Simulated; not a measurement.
Values are calculated unless marked as measured or tabulated.
The uranium ion U+, 91 electrons, occupied as [Rn] 5f3 7s2.

Level of theory: scalar-relativistic Kohn-Sham, PBE, spin-polarised, spherical densities, finite nucleus; open shells are filled with parallel spins first (spin-orbit coupling, left out, can overturn this in heavy ions); Fermi nuclear charge, rms radius 5.8571 fm (a radial shooting solver on a logarithmic mesh with Libxc functionals).

Energy parts (eV):
| part | energy |
|---|---|
| total | -760864.12 |
| kinetic | 893533.33 |
| electron-nucleus | -1924190.91 |
| Hartree | 282622.34 |
| exchange-correlation | -12828.88 |

Orbitals (lengths in bohr, moments of r in powers of bohr; <r^-3> diverges for s and p1/2):
orbital  occ.  eigenvalue (eV)  <r^-3>
1s up       1        -115926.9       -
1s down     1        -115926.9       -
2s up       1        -21684.40       -
2s down     1        -21684.40       -
2p up       3        -18030.86   47490
2p down     3        -18030.85   47490
3s up       1        -5480.949       -
3s down     1        -5480.691       -
3p up       3        -4465.997   11520
3p down     3        -4465.728   11520
3d up       5        -3581.902    1281
3d down     5        -3581.695    1281
4s up       1        -1402.094       -
4s down     1        -1401.924       -
4p up       3        -1070.301    3027
4p down     3        -1070.161    3027
4d up       5        -735.2539   306.7
4d down     5        -735.1017   306.6
4f up       7        -380.1617   68.45
4f down     7        -379.9150   68.44
5s up       1        -317.4033       -
5s down     1        -316.5362       -
5p up       3        -215.0407   712.1
5p down     3        -213.8594   716.1
5d up       5        -106.9914   58.54
5d down     5        -105.4581   59.01
5f up       3         -11.3590   5.565
5f down     0          -9.7392   5.439
6s up       1         -55.9227       -
6s down     1         -54.2084       -
6p up       3         -31.1278   117.3
6p down     3         -29.7845   113.6
7s up       1         -10.0354       -
7s down     1          -9.7386       -

The highest occupied level is 7s down at -9.739 eV. The configuration is held as typed, so some empty levels lie below it. Summed over all electrons, <r^2> = 83.85 bohr^2, which gives a Langevin (diamagnetic) susceptibility term of -66.4 x 10^-6 cm^3/mol. The density falls to 0.001 e/bohr^3 at r = 4.98 bohr. Spin moment in Bohr magnetons: 3. The electron density at the nucleus is 6.766e+06 e/bohr^3 (large components only).

The calculation behind this took 0.29 s of wall time on one thread (processor not recorded).
